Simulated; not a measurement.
Reaction (substitution at a C–S bond): `C[O][Ge][S]C` + `FC1BN1` → `CN1BC1F` + `C[O][Ge][SH]`

Computed with an electronic-structure code on PBE0-D4/def2-TZVP structures; ΔE is electronic, products minus reactants. CCSD(T)/CBS adds triple-zeta CCSD(T) − MP2 to the extrapolated MP2 energy (def2 sets, frozen cores). DFT in def2-TZVPP. For Ge outer-core shells are correlated without core-valence functions, which leaves a few kJ/mol of doubt a bond. Scalar relativity is left out up to krypton. Each species was taken in one conformer, which may not be the lowest.

```csv
level,ΔE (kJ/mol)
B2PLYP,-1.2
HF/def2-QZVPP,-6.2
```

What does CCSD(T)/CBS give? (An estimate is asked.)

The program gave: +1.4 kJ/mol. The listed levels differ from it by -2.6, -7.6 kJ/mol.

What do rigid-rotor, harmonic-oscillator terms from PBE0-D4/def2-TZVP frequencies (298.15 K, 1 bar) make of the CCSD(T)/CBS value? (An estimate is asked.)

The program gave: ΔZPE = -3.5 kJ/mol, ΔH = -2.8 kJ/mol, ΔS = -8 J/(mol·K), ΔG = -0.5 kJ/mol.

Largest T1 diagnostic among the species: 0.015.

At CCSD(T), def2-SVP lies −12.6 kJ/mol from the extrapolated value and def2-TZVPP −2.3 kJ/mol. Leaving LDA and LC-ωPBE aside and taking each functional with its dispersion term where it has one, the values, not all of them listed here, spread over 4.9 kJ/mol, from CAM-B3LYP-D4 to r2SCAN0-D4. In def2-TZVPP, CCSD(T) changes the Hartree–Fock value by +4.7 kJ/mol (the triples alone add +1.4 kJ/mol) and MP2 changes it by +6.9 kJ/mol.

CCSD(T)/CBS has its own doubt, a few kJ/mol and more with outer-core shells, so smaller differences from it don't rank the levels.

Wall-clock times of runs on species here (7 to 11 atoms): PBE0-D4/def2-TZVPP single point (4 runs), 1.9 to 9.6 s each; r2SCAN0-D4/def2-TZVPP single point (4 runs), 3.4 to 17 s each; MP2/def2-QZVPP single point (4 runs), 11 to 66 s each; PBE0-D4/def2-TZVP vibrational analysis (4 runs), 60 s to 9.2 min each. They ran on 2 to 4 threads of various AMD EPYC, Arm Neoverse and Intel Xeon processors. The hosts were shared, and the program was a development build.
